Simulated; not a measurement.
Program: an electronic-structure code.

Input file:

```yaml
accuracy: low
crystal:
  lattice:
    - [0.0, 5.43, 5.43]
    - [5.43, 0.0, 5.43]
    - [5.43, 5.43, 0.0]
  atoms:
    - { symbol: Si, position: [0.01277727, -0.02317221, 0.00713259] }
    - { symbol: Si, position: [0.13973729, 0.13359843, 0.10178528] }
    - { symbol: Si, position: [0.0081842, 0.02053373, 0.46885308] }
    - { symbol: Si, position: [0.16323557, 0.11940434, 0.63332858] }
    - { symbol: Si, position: [0.08102863, 0.49038407, -0.09002604] }
    - { symbol: Si, position: [0.16785632, 0.59987935, 0.08333321] }
    - { symbol: Si, position: [0.02119343, 0.50739456, 0.45992635] }
    - { symbol: Si, position: [0.17073536, 0.66868889, 0.51294329] }
    - { symbol: Si, position: [0.51332791, -0.0028194, 0.0046961] }
    - { symbol: Si, position: [0.63464355, 0.13781107, 0.10587293] }
    - { symbol: Si, position: [0.53926533, -0.01479003, 0.47707414] }
    - { symbol: Si, position: [0.62666404, 0.12977046, 0.61205113] }
    - { symbol: Si, position: [0.52427231, 0.49114644, -0.03277571] }
    - { symbol: Si, position: [0.70463663, 0.61259237, 0.04151033] }
    - { symbol: Si, position: [0.54546955, 0.4999424, 0.42357493] }
    - { symbol: Si, position: [0.65858413, 0.61241172, 0.57269638] }
    - { symbol: F, position: [0.27848959, 0.21917253, 0.71558859], spin: 1.0 }
magnetization:
  spin_polarized: true
basis:
  ecutwfc: 420.0
kpoints:
  mp_grid: { grid: [2, 2, 2] }
hamiltonian:
  xc: pbe
  pseudopotentials: { kind: paw, paw: { folder: soft_1 } }
scf:
  occupations: { method: fermi_dirac, width: 0.05 }
  lower_state_search: "off"
  max_iter: 57
md:
  timestep: 2
  n_steps: 25
  ensemble: nvt_langevin
  temperature: 1260.0
  initial_velocities: maxwell_boltzmann
  seed: 602690
  temperature_schedule: [{ n_steps: 500, end_temperature: 100.0 }]
```

Command:

```bash
$ dft run input.yaml --threads 1 --pin off --max-ram 3072MiB --backend cpu --events-out ev --progress --plain --runs-dir out
```

Task: Does this input run?

Result: The input was rejected before any iteration.

```
Error: invalid value for `md.temperature_schedule`: takes 500 steps (the sum of its n_steps), more than the run's md.n_steps: 25 — raise that, or shorten the schedule
```

The PBE dynamics run behind this (17 atoms in its input) lasted 0.08 s of wall time on one thread of Intel Xeon Platinum 8259CL (Skylake/Cascade Lake), with a peak memory of 0.072 GiB. The host was shared with other jobs. The program was a development build.
